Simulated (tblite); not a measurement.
A tight-binding relaxation on `C(/C=C/[SiH3])(Cl)=C=O`.

Computed with GFN2-xTB geometry optimisation, gas phase (tblite 0.8.0). Start geometry: from a force field or distance geometry. The input is one job of a driver script: a line of settings, then coordinates in Å.

Command:
```bash
OMP_NUM_THREADS=1 python probes_run.py task.json out
```

Input:
```
{"job": {"kind": "relax", "xc": "GFN2-xTB", "basis": "xTB"}, "charge": 0, "multiplicity": 1}
O      3.893400    -0.212300    -1.126400
C      2.915800    -0.260100    -0.462500
C      1.851900    -0.323100     0.276600
Cl     2.082300    -0.771300     1.905400
C      0.529000    -0.017200    -0.252700
C     -0.636300    -0.047400     0.413300
Si    -2.285800     0.345800    -0.283600
H      0.529200     0.266600    -1.312700
H     -0.670600    -0.319000     1.466600
H     -2.153800     0.699600    -1.709200
H     -3.172200    -0.842900    -0.151200
H     -2.881700     1.480600     0.460500
```

Output:
```
step      E/eV     max force
  0    -581.85337    2.791
  1    -581.78615    7.017
  2    -581.94063    0.581
  3    -581.94653    0.367
  4    -581.95157    0.286
  5    -581.95555    0.239
  6    -581.95809    0.131
  7    -581.96056    0.150
  8    -581.96222    0.131
  9    -581.96302    0.066
... (18 lines left out)
 28    -581.96563    0.026
 29    -581.96567    0.035
 30    -581.96574    0.038
 31    -581.96580    0.025
 32    -581.96585    0.026
 33    -581.96589    0.024
 34    -581.96592    0.025
 35    -581.96596    0.022
 36    -581.96598    0.011
 37    -581.96598    0.003
```

«max force» is the largest atomic force in eV/Å.

From which step on does the largest force stay under 0.1 eV/Å, and how much energy is left to gain from there?

From step 9 (0.066 eV/Å), 3.0 meV above the end.

In short: energy lowered by 2.6 kcal/mol over 37 steps; largest atomic force 0.003 eV/Å at the end.

Give the final coordinates.

0.046 Å rms from the input after alignment:
```
atom  x, y, z in Å
O1     3.9198   -0.2267   -1.0740
C2     2.9373   -0.2648   -0.4561
C3     1.8286   -0.3070    0.2364
Cl4    2.0346   -0.7726    1.9177
C5     0.5106   -0.0063   -0.2831
C6    -0.6220   -0.0486    0.4178
Si7   -2.3151    0.3473   -0.2866
H8     0.5094    0.2680   -1.3294
H9    -0.5604   -0.3300    1.4614
H10   -2.1756    0.7013   -1.6995
H11   -3.1760   -0.8293   -0.1421
H12   -2.8900    1.4680    0.4617
```

Hardware: AMD EPYC 7R43, one thread, shared host with 256 logical CPUs at a one-minute load of 49. Cost: 0.24 s wall.
Labels such as C1 count atoms from 1, the log's own numbers from 0.
